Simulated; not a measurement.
Values are calculated unless marked as measured or tabulated.
Ionisation of the bohrium ion Bh3+, [Rn] 5f14 6d4, to Bh4+, [Rn] 5f14 6d3, under several functionals. Non-relativistic Kohn-Sham, spin-polarised, spherical densities, point nucleus; open shells are filled with parallel spins first (spin-orbit coupling, left out, can overturn this in heavy ions); a radial shooting solver on a logarithmic mesh with Libxc functionals.

Wu-Cohen GGA: E(Bh3+) (hartree) -36736.4348; Exc (hartree) -556.1795; IE (eV) 39.144; -e(HOMO) (eV) 33.435; <r> HOMO (bohr) 1.845; IE error (eV) +1.844
revPBE: E(Bh3+) (hartree) -36738.0224; Exc (hartree) -557.7821; IE (eV) 39.059; -e(HOMO) (eV) 33.353; <r> HOMO (bohr) 1.844; IE error (eV) +1.759
MS2 meta-GGA: E(Bh3+) (hartree) -36735.7413; Exc (hartree) -555.4849; IE (eV) 39.192; -e(HOMO) (eV) 33.496; <r> HOMO (bohr) 1.840; IE error (eV) +1.892
exchange-only LDA: E(Bh3+) (hartree) -36714.1866; Exc (hartree) -533.7626; IE (eV) 38.047; -e(HOMO) (eV) 32.385; <r> HOMO (bohr) 1.864; IE error (eV) +0.747
OLYP: E(Bh3+) (hartree) -36750.7468; Exc (hartree) -570.8132; IE (eV) 39.156; -e(HOMO) (eV) 33.411; <r> HOMO (bohr) 1.832; IE error (eV) +1.856
TPSS: E(Bh3+) (hartree) -36736.7492; Exc (hartree) -556.4893; IE (eV) 39.086; -e(HOMO) (eV) 33.386; <r> HOMO (bohr) 1.839; IE error (eV) +1.786
XLYP: E(Bh3+) (hartree) -36739.9248; Exc (hartree) -559.6734; IE (eV) 38.839; -e(HOMO) (eV) 33.110; <r> HOMO (bohr) 1.852; IE error (eV) +1.539
LDA (Slater exchange, Perdew-Zunger correlation): E(Bh3+) (hartree) -36725.6228; Exc (hartree) -545.2899; IE (eV) 39.220; -e(HOMO) (eV) 33.499; <r> HOMO (bohr) 1.848; IE error (eV) +1.920
B86b exchange with PBE correlation: E(Bh3+) (hartree) -36739.3211; Exc (hartree) -559.0856; IE (eV) 39.125; -e(HOMO) (eV) 33.418; <r> HOMO (bohr) 1.846; IE error (eV) +1.825
PBE: E(Bh3+) (hartree) -36737.6506; Exc (hartree) -557.4032; IE (eV) 39.110; -e(HOMO) (eV) 33.404; <r> HOMO (bohr) 1.846; IE error (eV) +1.810
r2SCAN: E(Bh3+) (hartree) -36738.2039; Exc (hartree) -558.0065; IE (eV) 39.366; -e(HOMO) (eV) 33.701; <r> HOMO (bohr) 1.835; IE error (eV) +2.066

NIST Atomic Spectra Database: 37.3 eV (semi-empirical). Closest: exchange-only LDA. The Delta-SCF values span 1.32 eV, the total energies 36.56 hartree. The highest occupied level is 6d. Relativity is left out here, which matters for elements this heavy. Open shells are spherical and high-spin; term and fine-structure splittings are not resolved.

Time and hardware: 22 timed runs behind this took 0.28 to 0.49 s of wall time each (median 0.34 s), on one thread (processor not recorded).
